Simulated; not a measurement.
One step, two centres

1,2-elimination, with the central atom changed down its group and all else kept; in the first member these bonds form or tighten: H–O; these break or loosen: B–O, H–O.

Gas-phase electronic energies, without zero-point energy, by CCSD(T) at an estimated basis limit (MP2 extrapolated from triple and quadruple zeta, plus CCSD(T) − MP2 in triple zeta); the program, def2-TZVPP and QZVPP, frozen cores, on PBE0-D4/def2-TZVP structures. Extrapolation: Hartree–Fock as exp(−7.88 √X), correlation as X^−2.97. All energies, in kJ/mol, count from the reactant; the end structure is reached by relaxing down from the saddle. Brackets give SMILES, or, where every atom is bracketed, only which atoms are joined. Steps whose reference was doubtful or whose search ended elsewhere are left out.

| reactants | products | saddle | end structure | saddle by PBE0-D4/TZ |
| --- | --- | --- | --- | --- |
| CH₅BO₂ ([CH3][O][BH][OH]) | CH₄O ([CH3][OH]) + BHO ([BH][O]), still joined by a dative B–O bond | ? | 177.0 | 216.1 |
| CH₅GaO₂ ([CH3][O][GaH][OH]) | CH₄O ([CH3][OH]) + GaHO ([O][GaH]), still joined by a dative Ga–O bond | 194.7 | 184.5 | 188.0 |

Question: What is the height of the saddle for CH₅BO₂ ([CH3][O][BH][OH])? (An estimate is asked for; the value comes from the calculation.)

Answer: By the calculation: 220.0 kJ/mol relative to the reactant, the higher of the two.

Question: How do the PBE0-D4 saddles lie against the coupled-cluster estimate?

Answer: Both lower, by 4.0 to 6.7 kJ/mol.

T1 diagnostic: at most 0.021. The filled d shells of Ga are correlated in sets not built for that, so values that involve them are less sure.

For scale, one of the runs: CCSD(T)/def2-TZVPP, 211 basis functions (an equivalent command: `dft run in.yaml --threads 4`). Time: 29 s of wall clock on 4 CPU threads; the host was shared. Peak host memory: 3.4 GiB.
